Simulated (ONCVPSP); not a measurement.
radium (Ra): ONCV pseudisation with PBEsol, fully relativistic reference atom.

The input file (ONCVPSP 4.0.1):

```
# ATOM AND REFERENCE CONFIGURATION
# atsym  z   nc   nv     iexc    psfile
  Ra 88.00   13    3  -116133      upf
#
#   n    l    f
    1    0    2.00
    2    0    2.00
    2    1    6.00
    3    0    2.00
    3    1    6.00
    3    2   10.00
    4    0    2.00
    4    1    6.00
    4    2   10.00
    4    3   14.00
    5    0    2.00
    5    1    6.00
    5    2   10.00
    6    0    2.00
    6    1    6.00
    7    0    1.00
#
# PSEUDOPOTENTIAL AND OPTIMIZATION
# lmax
    2
#
#   l,   rc,      ep,       ncon, nbas, qcut
    0    2.95    0.00    3    7    3.70
    1    2.00    0.00    3    7    3.60
    2    2.40    0.33    4    7    4.50
#
# LOCAL POTENTIAL
# lloc, lpopt,  rc(5),   dvloc0
    4    5    1.25    1.00
#
# VANDERBILT-KLEINMAN-BYLANDER PROJECTORs
# l, nproj, debl
    0    2    3.50
    1    2    2.00
    2    2    1.00
#
# MODEL CORE CHARGE
# icmod, fcfact, rcfact
    3    5.75    1.40
#
# LOG DERIVATIVE ANALYSIS
# epsh1, epsh2, depsh
   -3.00    5.00    0.02
#
# OUTPUT GRID
# rlmax, drl
    6.00    0.01
#
# TEST CONFIGURATIONS
# ncnf
    4
# nvcnf
#   n    l    f
    3
    6    0    2.00
    6    1    6.00
    7    0    2.00
#
    3
    6    0    2.00
    6    1    6.00
    7    0    0.00
#
    3
    6    0    2.00
    6    1    6.00
    7    0    1.50
#
    4
    6    0    2.00
    6    1    6.00
    7    0    1.00
    7    1    1.00
#
```

Command:

```bash
oncvpspr.x < Ra.dat > Ra.out
```

Resulting log (shortened: citation, most of the input echo, consistency checks and plot data are left out):

```
ONCVPSP  (Optimized Norm-Conservinng Vanderbilt PSeudopotential)
relativistic version 4.0.1

#   n    l    f        energy (Ha)
    1    0    2.00    -3.8217396D+03
    2    0    2.00    -7.0177878D+02
    2    1    6.00    -5.6261465D+02    -6.7562141D+02
    3    0    2.00    -1.7418637D+02
    3    1    6.00    -1.3661854D+02    -1.6234140D+02
    3    2   10.00    -1.1226517D+02    -1.1759799D+02
    4    0    2.00    -4.2866694D+01
    4    1    6.00    -3.1061472D+01    -3.7613536D+01
    4    2   10.00    -2.1401920D+01    -2.2618409D+01
    4    3   14.00    -1.0043994D+01    -1.0346460D+01
    5    0    2.00    -9.0780146D+00
    5    1    6.00    -5.6844577D+00    -7.1252167D+00
    5    2   10.00    -2.6545714D+00    -2.8588335D+00
    6    0    2.00    -1.4877803D+00
    6    1    6.00    -7.6126036D-01    -9.7093366D-01
    7    0    1.00    -2.8316968D-01

Reference configufation results
  iterations    24
  all-electron total energy (Ha)   -2.50437157D+04

Begin loop to  construct optimized pseudo wave functions
and semi-local pseudopoentials for all angular momenta

Calculating optimized projector #   1

 for l=   0

    Fraction of norm inside rc  0.977351
    Optimizing pswf for qcut=   3.70 a_B^-1,  ecut=   6.86 Ha
    Residual kinetic energy error=  4.35D-06 Ha

    Energy error per electron        Cutoff
         Ha          eV             Ha
         0.01000     0.27211        1.64
         0.00100     0.02721        3.44
         0.00010     0.00272        5.22
         0.00001     0.00027        6.74

Calculating optimized projector #   2

 for l=   0

    Fraction of norm inside rc  0.140323
    Optimizing pswf for qcut=   3.70 a_B^-1,  ecut=   6.86 Ha
    Residual kinetic energy error=  1.73D-05 Ha

    Energy error per electron        Cutoff
         Ha          eV             Ha
         0.01000     0.27211        1.59
         0.00100     0.02721        4.28
         0.00010     0.00272        5.84
         0.00001     0.00027        8.31

   Wellstate for l =  1  n =  8 kap= -2
     eigenvalue =   1.2387
     asymptotic potential =   1.7387
     half-point radius =  4.4382

Calculating optimized projector #   1

 for l=   1

    Fraction of norm inside rc  0.447112
    Optimizing pswf for qcut=   3.60 a_B^-1,  ecut=   6.48 Ha
    Residual kinetic energy error=  4.13D-03 Ha

    Energy error per electron        Cutoff
         Ha          eV             Ha
         0.01000     0.27211        4.88
         0.00100     0.02721       20.03
         0.00010     0.00272       43.43
         0.00001     0.00027       89.67

Calculating optimized projector #   2

 for l=   1

    Fraction of norm inside rc  0.090182
    Optimizing pswf for qcut=   3.60 a_B^-1,  ecut=   6.48 Ha
    Residual kinetic energy error=  8.37D-03 Ha

    Energy error per electron        Cutoff
         Ha          eV             Ha
         0.01000     0.27211        6.23
         0.00100     0.02721       13.65
         0.00010     0.00272       35.74
         0.00001     0.00027       70.39

   Wellstate for l =  1  n =  8 kap=  1
     eigenvalue =   1.0291

Calculating optimized projector #   1

 for l=   1

    Fraction of norm inside rc  0.599629
    Optimizing pswf for qcut=   3.60 a_B^-1,  ecut=   6.48 Ha
    Residual kinetic energy error=  3.89D-03 Ha

    Energy error per electron        Cutoff
         Ha          eV             Ha
         0.01000     0.27211        3.44
         0.00100     0.02721       23.51
         0.00010     0.00272       51.90
         0.00001     0.00027       99.36

Calculating optimized projector #   2

 for l=   1

    Fraction of norm inside rc  0.086788
    Optimizing pswf for qcut=   3.60 a_B^-1,  ecut=   6.48 Ha
    Residual kinetic energy error=  7.01D-03 Ha

    Energy error per electron        Cutoff
         Ha          eV             Ha
         0.01000     0.27211        4.52
         0.00100     0.02721       14.33
         0.00010     0.00272       37.98
         0.00001     0.00027       49.64

WARNING wellstate: moderately localized bound state found for n= 6 l=  2
WARNING scattering state with energy  0.05000000
WARNING will be used for the first projector

   Wellstate for l =  2  n =  7 kap= -3
     eigenvalue =   0.0500
     asymptotic potential =   0.5500
     half-point radius = 10.2486

   Wellstate for l =  2  n =  8 kap= -3
     eigenvalue =   1.0500
     asymptotic potential =   1.5500
     half-point radius =  5.7830

Calculating optimized projector #   1

 for l=   2

    Fraction of norm inside rc  0.103611
    Optimizing pswf for qcut=   4.50 a_B^-1,  ecut=  10.15 Ha
    Residual kinetic energy error=  1.96D-06 Ha

    Energy error per electron        Cutoff
         Ha          eV             Ha
         0.01000     0.27211        2.16
         0.00100     0.02721        3.16
         0.00010     0.00272        6.54
         0.00001     0.00027        8.75

Calculating optimized projector #   2

 for l=   2

    Fraction of norm inside rc  0.129662
    Optimizing pswf for qcut=   4.50 a_B^-1,  ecut=  10.15 Ha
    Residual kinetic energy error=  1.12D-03 Ha

    Energy error per electron        Cutoff
         Ha          eV             Ha
         0.01000     0.27211        3.28
         0.00100     0.02721       10.96
         0.00010     0.00272       36.81
         0.00001     0.00027       43.01

   Wellstate for l =  2  n =  6 kap=  2
     eigenvalue =   0.3300

   Wellstate for l =  2  n =  8 kap=  2
     eigenvalue =   0.7748

Calculating optimized projector #   1

 for l=   2

    Fraction of norm inside rc  0.237372
    Optimizing pswf for qcut=   4.50 a_B^-1,  ecut=  10.15 Ha
    Residual kinetic energy error=  3.11D-06 Ha

    Energy error per electron        Cutoff
         Ha          eV             Ha
         0.01000     0.27211        2.41
         0.00100     0.02721        3.50
         0.00010     0.00272        6.47
         0.00001     0.00027        8.94

Calculating optimized projector #   2

 for l=   2

    Fraction of norm inside rc  0.129398
    Optimizing pswf for qcut=   4.50 a_B^-1,  ecut=  10.15 Ha
    Residual kinetic energy error=  1.20D-03 Ha

    Energy error per electron        Cutoff
         Ha          eV             Ha
         0.01000     0.27211        3.45
         0.00100     0.02721       11.55
         0.00010     0.00272       37.13
         0.00001     0.00027       43.40

Construct Vanderbilt / Kleinmman-Bylander projectors

B matrix Hermiticity error, ll=  0  kap= -1
   1   2    9.7247D-05

  Orthonormal projector coefficients  1.0083E+01  7.8192E-01

B matrix Hermiticity error, ll=  1  kap= -2
   1   2   -1.7608D-04

  Orthonormal projector coefficients  8.7870E+00  1.2357E+00

B matrix Hermiticity error, ll=  1  kap=  1
   1   2   -2.1899D-04

  Orthonormal projector coefficients  9.2264E+00  1.6392E+00

B matrix Hermiticity error, ll=  2  kap= -3
   1   2    3.5711D-05

  Orthonormal projector coefficients  5.0014E+00  9.6808E-01

B matrix Hermiticity error, ll=  2  kap=  2
   1   2   -6.3705D-05

  Orthonormal projector coefficients  4.8293E+00  7.5870E-01

 Orthonormal scalar projector coefficients, l =  1
  8.8686E+00  1.3952E+00  3.3853E-02  5.9695E-03

 Orthonormal spin-orbit projector coefficients, l =  1
 -1.3367E+00  7.1787E-01  1.3446E-01 -7.7525E-02

 Orthonormal scalar projector coefficients, l =  2
  4.9282E+00  8.8517E-01  3.4957E-03  5.2862E-05

 Orthonormal spin-orbit projector coefficients, l =  2
  1.7980E-01 -7.2284E-02  4.5652E-02 -6.0381E-04

Model core correction analysis
  based on d2Exc/dn_idn_j

d2excae - all-electron derivatives

   -1.877690D-02   -1.459445D-02   -1.766692D-03
   -1.459452D-02   -1.519603D-02   -4.067414D-03
   -1.765904D-03   -4.064002D-03   -3.225581D-02

d2excps - pseudofunction derivatives with no core correction

   -3.996734D-02   -2.298363D-02   -4.230496D-03
   -2.298503D-02   -2.325075D-02   -5.542246D-03
   -4.229613D-03   -5.534991D-03   -3.810461D-02

rms 2nd derivative error    8.852995E-03

rmatch, rhocmatch    1.4835    1.9102

Teter function model core charge with specified parameters

d2excps - pseudofunction derivatives with core correction

   -2.042422D-02   -1.508383D-02   -2.292765D-03
   -1.508359D-02   -1.835316D-02   -5.011764D-03
   -2.290812D-03   -5.004601D-03   -3.782146D-02

rms 2nd derivative error    2.272175E-03

Pseudoatom total energy  -24.582278

Diagnostic tests using Vanderbilt-Kleinman-Bylander pseudopotentials
  relativistic with J = L +/- 1/2 projectors

   l  kap   rcore       rmatch      e in        delta e    norm test   slope test

   0  -1   2.9515145   3.0411288  -1.4877803   0.0000051   1.0001490   1.0001439
   0  -1   2.9515145   3.0411288  -0.2831697   0.0000047   1.0000365   0.9999730

   1  -2   2.0006733   2.0614180  -0.7612604   0.0000858   1.0000470   1.0007630
   1   1   2.0006733   2.0614180  -0.9709337   0.0001200   1.0000862   1.0003735
   1  -2   2.0006733   2.0614180   1.2387396   0.0000324   1.0003176   1.0003176
   1   1   2.0006733   2.0614180   1.1650607  -0.0000116   0.9985134   0.9985134

   2  -3   2.4083166   2.4814383   0.0500000   0.0000039   1.0000906   1.0000906
   2   2   2.4083166   2.4814383  -0.2252184   0.0000044   1.0000771   1.0000771
   2  -3   2.4083166   2.4814383   1.0500000   0.0000019   1.0002781   1.0002781
   2   2   2.4083166   2.4814383   1.0367022   0.0000012   1.0002807   1.0002807

Diagnostic tests using Vanderbilt-Kleinman-Bylander pseudopotentials
  relativistic with scalar and spin-orbit non-local projectors

   l  kap   rcore       rmatch      e in        delta e    norm test   slope test

   0  -1   2.9515145   3.0411288  -1.4877803   0.0000051   1.0001490   1.0001439
   0  -1   2.9515145   3.0411288  -0.2831697   0.0000047   1.0000365   0.9999730

   1  -2   2.0006733   2.0614180  -0.7612604  -0.0000505   1.0000486   0.9997483
   1   1   2.0006733   2.0614180  -0.9709337  -0.0000633   1.0001036   0.9999560
   1  -2   2.0006733   2.0614180   1.2387396  -0.0002203   1.0003437   1.0003437
   1   1   2.0006733   2.0614180   1.1650607  -0.0002054   0.9992651   0.9992651

   2  -3   2.4083166   2.4814383   0.0500000  -0.0006126   1.0002302   1.0002302
   2   2   2.4083166   2.4814383  -0.2252184  -0.0005575   1.0002115   1.0002115
   2  -3   2.4083166   2.4814383   1.0500000  -0.0007801   1.0001615   1.0001615
   2   2   2.4083166   2.4814383   1.0367022  -0.0007741   1.0001506   1.0001506

Ghost test for J = L + 1/2

 Testing for bound ghosts
   n   l    E NL Schr. Eq   E Basis Diag.   E Cutoff

       0                       -4.728891     21.97  WARNING - GHOST(-)
   1   0       -1.487775       -1.487769     21.97
   2   0       -0.283165       -0.279519     21.97

   2   1       -0.761175       -0.760467     55.46

   3   2       -0.220055       -0.209566     44.18

 Testing for highly-localized positive-energy ghosts
       l    <radius>/rc     E Basis Diag.   E Cutoff

       1        0.304177       -0.098192     55.46  WARNING - GHOST(+)

       2        0.947220        1.753336     44.18  WARNING - GHOST(+)

Ghost test for J = L - 1/2

 Testing for bound ghosts
   n   l    E NL Schr. Eq   E Basis Diag.   E Cutoff

       0                       -4.728891     21.97  WARNING - GHOST(-)
   1   0       -1.487775       -1.487769     21.97
   2   0       -0.283165       -0.279519     21.97

   2   1       -0.970814       -0.970695     55.46

   3   2       -0.232364       -0.223774     44.18

 Testing for highly-localized positive-energy ghosts
       l    <radius>/rc     E Basis Diag.   E Cutoff

       1        0.274882        1.096831     55.46  WARNING - GHOST(+)

       2        0.541774        1.860005     44.18  WARNING - GHOST(+)

Test configuration 0

   n   l kap    f        eae           eps        diff
   1   0  -1  2.0000-3821.73963660
   2   0  -1  2.0000 -701.77878346
   2   1  -2  4.0000 -562.61464742
   2   1   1  2.0000 -675.62141015
   3   0  -1  2.0000 -174.18637295
   3   1  -2  4.0000 -136.61853582
   3   1   1  2.0000 -162.34139665
   3   2  -3  6.0000 -112.26517386
   3   2   2  4.0000 -117.59799042
   4   0  -1  2.0000  -42.86669393
   4   1  -2  4.0000  -31.06147150
   4   1   1  2.0000  -37.61353611
   4   2  -3  6.0000  -21.40191988
   4   2   2  4.0000  -22.61840938
   4   3  -4  8.0000  -10.04399374
   4   3   3  6.0000  -10.34645961
   5   0  -1  2.0000   -9.07801459
   5   1  -2  4.0000   -5.68445769
   5   1   1  2.0000   -7.12521670
   5   2  -3  6.0000   -2.65457139
   5   2   2  4.0000   -2.85883351
   6   0  -1  2.0000   -1.48778033   -1.48777522    5.11E-06
   6   1  -2  4.0000   -0.76126036   -0.76117455    8.58E-05
   6   1   1  2.0000   -0.97093366   -0.97081368    1.20E-04
   7   0  -1  1.0000   -0.28316968   -0.28316497    4.71E-06

    Total energies and differences
      AE_ref= -2.50437157E+04  AE_tst= -2.50437157E+04  dif=  0.00E+00
      PS_ref= -2.45822777E+01  PS_tst= -2.45822777E+01  dif=  3.55E-15
      PSP excitation error= -3.55E-15

Test configuration 1

   n   l kap    f        eae           eps        diff
   1   0  -1  2.0000-3821.52818908
   2   0  -1  2.0000 -701.56758787
   2   1  -2  4.0000 -562.40346841
   2   1   1  2.0000 -675.41021074
   3   0  -1  2.0000 -173.97523457
   3   1  -2  4.0000 -136.40740494
   3   1   1  2.0000 -162.13025521
   3   2  -3  6.0000 -112.05403962
   3   2   2  4.0000 -117.38685406
   4   0  -1  2.0000  -42.65564808
   4   1  -2  4.0000  -30.85045244
   4   1   1  2.0000  -37.40249192
   4   2  -3  6.0000  -21.19091359
   4   2   2  4.0000  -22.40739486
   4   3  -4  8.0000   -9.83299391
   4   3   3  6.0000  -10.13545565
   5   0  -1  2.0000   -8.86733289
   5   1  -2  4.0000   -5.47395597
   5   1   1  2.0000   -6.91458912
   5   2  -3  6.0000   -2.44436929
   5   2   2  4.0000   -2.64857531
   6   0  -1  2.0000   -1.27880983   -1.27789839    9.11E-04
   6   1  -2  4.0000   -0.55529805   -0.55538871   -9.07E-05
   6   1   1  2.0000   -0.76306333   -0.76291671    1.47E-04
   7   0  -1  2.0000   -0.12150954   -0.12146459    4.50E-05

    Total energies and differences
      AE_ref= -2.50437157E+04  AE_tst= -2.50439167E+04  dif= -2.01E-01
      PS_ref= -2.45822777E+01  PS_tst= -2.47832060E+01  dif= -2.01E-01
      PSP excitation error= -4.09E-05

Test configuration 2

   n   l kap    f        eae           eps        diff
   1   0  -1  2.0000-3821.98658326
   2   0  -1  2.0000 -702.02524703
   2   1  -2  4.0000 -562.86107909
   2   1   1  2.0000 -675.86788117
   3   0  -1  2.0000 -174.43272250
   3   1  -2  4.0000 -136.86487067
   3   1   1  2.0000 -162.58775239
   3   2  -3  6.0000 -112.51151603
   3   2   2  4.0000 -117.84433687
   4   0  -1  2.0000  -43.11285980
   4   1  -2  4.0000  -31.30758487
   4   1   1  2.0000  -37.85969884
   4   2  -3  6.0000  -21.64800854
   4   2   2  4.0000  -22.86451416
   4   3  -4  8.0000  -10.29006987
   4   3   3  6.0000  -10.59254386
   5   0  -1  2.0000   -9.32346960
   5   1  -2  4.0000   -5.92956694
   5   1   1  2.0000   -7.37056732
   5   2  -3  6.0000   -2.89911662
   5   2   2  4.0000   -3.10348498
   6   0  -1  2.0000   -1.72966791   -1.73164408   -1.98E-03
   6   1  -2  4.0000   -0.99681304   -0.99667163    1.41E-04
   6   1   1  2.0000   -1.21032534   -1.21053865   -2.13E-04
   7   0  -1  0.0000   -0.45744549   -0.45744549    0.00E+00

    Total energies and differences
      AE_ref= -2.50437157E+04  AE_tst= -2.50433460E+04  dif=  3.70E-01
      PS_ref= -2.45822777E+01  PS_tst= -2.42123991E+01  dif=  3.70E-01
      PSP excitation error= -1.39E-04

Test configuration 3

   n   l kap    f        eae           eps        diff
   1   0  -1  2.0000-3821.62895157
   2   0  -1  2.0000 -701.66825246
   2   1  -2  4.0000 -562.50412631
   2   1   1  2.0000 -675.51087639
   3   0  -1  2.0000 -174.07587792
   3   1  -2  4.0000 -136.50804538
   3   1   1  2.0000 -162.23089965
   3   2  -3  6.0000 -112.15468128
   3   2   2  4.0000 -117.48749651
   4   0  -1  2.0000  -42.75625622
   4   1  -2  4.0000  -30.95105023
   4   1   1  2.0000  -37.50309939
   4   2  -3  6.0000  -21.29150642
   4   2   2  4.0000  -22.50799087
   4   3  -4  8.0000   -9.93358428
   4   3   3  6.0000  -10.23604761
   5   0  -1  2.0000   -8.96780057
   5   1  -2  4.0000   -5.57435352
   5   1   1  2.0000   -7.01503573
   5   2  -3  6.0000   -2.54464946
   5   2   2  4.0000   -2.74887742
   6   0  -1  2.0000   -1.37862076   -1.37805016    5.71E-04
   6   1  -2  4.0000   -0.65392758   -0.65392870   -1.12E-06
   6   1   1  2.0000   -0.86245129   -0.86229564    1.56E-04
   7   0  -1  1.5000   -0.20028812   -0.20024109    4.70E-05

    Total energies and differences
      AE_ref= -2.50437157E+04  AE_tst= -2.50438364E+04  dif= -1.21E-01
      PS_ref= -2.45822777E+01  PS_tst= -2.47029938E+01  dif= -1.21E-01
      PSP excitation error= -1.61E-05

Test configuration 4

psatom_r: WARNING lschvkbb convergence error n,l,kap,iter=   3   1  -2

ea(ii),et,emin,emax -1.634690E-01 -1.798159E-01 -1.798159E-01 -1.798159E-01
run_config_r: WARNING for fully non-local PS atom,
 WARNING no output for configuration 5
```

Note: ghosts flagged at negative energy: s at -128.7 eV, p3/2 at -2.67 eV; GHOST(+) flagged for p1/2 at 29.8 eV, d5/2 at 47.7 eV, d3/2 at 50.6 eV. A true bound ghost makes a file unfit for plane-wave use.

The run took about 7 s on one core of a shared server CPU.
